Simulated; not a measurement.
Computed order of ionisation of plutonium. At each step one electron was removed from each of the four highest sub-shells of the ion before, moves of one valence electron (up to charge 6) and mostly the configuration listed by NIST too were tried, and the lowest configuration was kept. Level of theory: scalar-relativistic Kohn-Sham, BLYP, spin-polarised, spherical densities, finite nucleus; Fermi nuclear charge, rms radius of each element as measured or else 0.836 A^(1/3) + 0.57 fm (a radial shooting solver on a logarithmic mesh with Libxc functionals). Open shells are filled with parallel spins first.

species  lowest configuration found                  NIST configuration  margin to the next tried (eV)  IE (eV)  NIST IE (eV)       kind
Pu                     [Rn] 5f6 7s2                                same                          1.855    5.883         6.026       exp.
Pu+                    [Rn] 5f6 7s1                                same                          2.039   12.045          11.5  semi-emp.
Pu2+                       [Rn] 5f6                                same                          2.770   22.549          21.1  semi-emp.
Pu3+                       [Rn] 5f5                                same                          7.220   36.498          35.0  semi-emp.
Pu4+                       [Rn] 5f4                                same                         11.188   51.800            49     theory
Pu5+                       [Rn] 5f3                                same                         13.965   68.236            80     theory
Pu6+                       [Rn] 5f2  [Hg] 5f3 6p5 lies 12.063 eV higher                         12.063   85.665            95     theory
Pu7+                       [Rn] 5f1              differs (not computed)                          9.910   103.98           109     theory
Pu8+                           [Rn]              differs (not computed)                          7.542   128.10           124     theory
Pu9+                       [Hg] 6p5              differs (not computed)                         34.980   142.58           139     theory
Pu10+                      [Hg] 6p4              differs (not computed)                         35.944   157.28           159     theory
Pu11+                      [Hg] 6p3              differs (not computed)                         36.902   175.83           179     theory
Pu12+                      [Hg] 6p2                                same                         34.289   191.39           200     theory
Pu13+                      [Hg] 6p1                                same                         36.085   207.03           219     theory

Reference values: NIST Atomic Spectra Database (exp. = measured, semi-emp. = semi-empirical, theory = theoretical value adopted there). Open shells are spherical and high-spin; term and fine-structure splittings are not resolved. Spin-orbit splitting is averaged out at the scalar-relativistic level. Tried without a valid solution: [Rn] 5f7 7s1.

Beside tabulated values, note that scalar-relativistic runs lack spin-orbit coupling.

Timing: 15 timed runs behind this needed 0.29 to 3.8 s of wall time each (median 0.33 s), on one thread (processor not recorded).
